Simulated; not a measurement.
# Which isomer of CH5ClGeSi gives these data?

These gas-phase data were calculated for one isomer of CH5ClGeSi at r2SCAN-D4/def2-SVP (harmonic, unscaled wavenumbers; equilibrium rotational constants with average atomic masses):

* rotational constants: 3.263, 1.819, 1.234 GHz
* all wavenumbers above 1500 cm⁻¹: 3155, 3146, 3040, 2178, 2151
* dipole moment: 1.49 D (PBE0/def2-TZVPD)

Candidates:

(1) `C[SiH2][Ge][Cl]`, a singlet
(2) `[SiH3][CH2][Ge][Cl]`, a singlet

Question: Assign the data to one candidate and say why.

Answer: Candidate (1). 2 modes lie between 2000 and 2380 cm⁻¹, one for each Si–H bond, while (2) has 3.

The same quantities for all candidates:

|  | rotational constants (GHz) | wavenumbers above 1500 cm⁻¹ | dipole (D) | E above the lowest, r2SCAN-D4/def2-SVP (kcal/mol) |
| --- | --- | --- | --- | --- |
| (1) | 3.263, 1.819, 1.234 | 3155, 3146, 3040, 2178, 2151 | 1.49 | 0.0 |
| (2) | 3.588, 1.737, 1.279 | 3129, 3045, 2252, 2215, 2184 | 2.37 | 0.5 |

Harmonic stretches to hydrogen usually lie a few per cent above observed fundamentals. Each candidate is one conformer. Programs: an electronic-structure code.

Cost: 6 timed runs behind this (inputs of 9 atoms) needed 6.9 to 63 s of wall time each (median 37 s), on 2 threads of Intel Xeon 6975P-C (Granite Rapids). Launch command: `dft run input.yaml --threads 2 --pin off --max-ram 4350MiB --events-out events.jsonl --progress --plain --runs-dir runs`. The hosts were shared with other jobs. The program was a development build.
